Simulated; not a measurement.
The numbers below are computed, except where a source is named.
All-electron atom: the californium ion Cf3+ in [Rn] 5f9 (the NIST ground configuration). Code: a radial shooting solver on a logarithmic mesh with Libxc functionals. Model: scalar-relativistic Kohn-Sham, PBE, spin-unpolarised, spherical densities, point nucleus. Some entries of the table are withheld. Estimate them.

| orbital | occ. | eigenvalue (Ry) | r(max) (bohr) | <r> (bohr) |
|---|---|---|---|---|
| 1s | 2 | -9985.976 | 0.007183 | 0.01236 |
| 2s | 2 | -1915.458 | 0.04361 | 0.05189 |
| 2p | 6 | (1) | (2) | 0.04936 |
| 3s | 2 | -494.8302 | 0.1240 | 0.1341 |
| 3p | 6 | (3) | 0.1286 | 0.1401 |
| 3d | 10 | -317.6755 | 0.1055 | 0.1278 |
| 4s | 2 | (4) | 0.2754 | 0.2886 |
| 4p | 6 | -99.77527 | 0.2978 | 0.3140 |
| 4d | 10 | -70.28276 | 0.3003 | 0.3247 |
| 4f | 14 | -40.07955 | 0.2577 | 0.3156 |
| 5s | 2 | -31.79500 | 0.5629 | 0.5886 |
| 5p | 6 | -21.47786 | 0.6295 | 0.6667 |
| 5d | 10 | -11.48659 | 0.7032 | 0.7716 |
| 6s | 2 | -6.23230 | 1.180 | 1.286 |
| 6p | 6 | -3.77923 | 1.425 | 1.597 |
| 5f | 9 | -2.41483 | 0.8641 | 1.124 |
| 7s | 0 | -1.75906 | 2.767 | 2.998 |
| 6d | 0 | -1.71667 | 1.982 | 2.352 |
| 7p | 0 | -1.24143 | 3.484 | 3.748 |

Answer. 
(1) 2p eigenvalue (Ry): -1550.526
(2) 2p r(max) (bohr): 0.03807
(3) 3p eigenvalue (Ry): -395.1341
(4) 4s eigenvalue (Ry): -132.2121

Run time: the calculation behind this took 0.28 s (wall time) on one thread (processor not recorded).
